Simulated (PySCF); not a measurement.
**TlAt: from constants to spectrum**

RHF-CCSD(T) constants of TlAt, ¹Σ⁺ (singlet), closed shell (PySCF, scalar-relativistic core potentials, basis sets Tl def2-SVP with ECP60, At def2-SVP with ECP60; masses 204.9744 and 209.9871 u):

```
ωe              : 126.0 cm⁻¹
ωexe            : 0.179 cm⁻¹
Be              : 0.018456 cm⁻¹
αe              : 3.79e-05 cm⁻¹
D (centrifugal) : 1.59e-09 cm⁻¹
De to Tl + At   : 3.07 eV
```

Task: Give the vibrational terms G(v) and spacings up to v = 6.

Result: G(v) = ωe(v+½) − ωexe(v+½)².

| v | G(v) (cm⁻¹) | G(v) − G(v−1) | Bv (cm⁻¹) |
| --- | --- | --- | --- |
| 0 | 63.0 |  | 0.01844 |
| 1 | 188.6 | 125.6 | 0.01840 |
| 2 | 313.9 | 125.3 | 0.01836 |
| 3 | 438.8 | 124.9 | 0.01832 |
| 4 | 563.4 | 124.6 | 0.01829 |
| 5 | 687.6 | 124.2 | 0.01825 |
| 6 | 811.4 | 123.9 | 0.01821 |

Task: How well does the Morse estimate ωe²/(4ωexe) reproduce De, and what is D0?

Result: It gives 2.75 eV, 90 % of the computed De. D0 = De − G(0) = 3.07 − 0.01 = 3.06 eV.

Correlated steps freeze 8 core orbitals. Correlated levels converge slowly with the basis: in double zeta they bind strong bonds too weakly, by up to about 1 eV, and carry superposition errors of some tenths. Spin–orbit coupling is left out, which matters for elements this heavy, above all for dissociation energies. Where the molecule has an RHF reference, its open-shell atoms are computed with UHF.
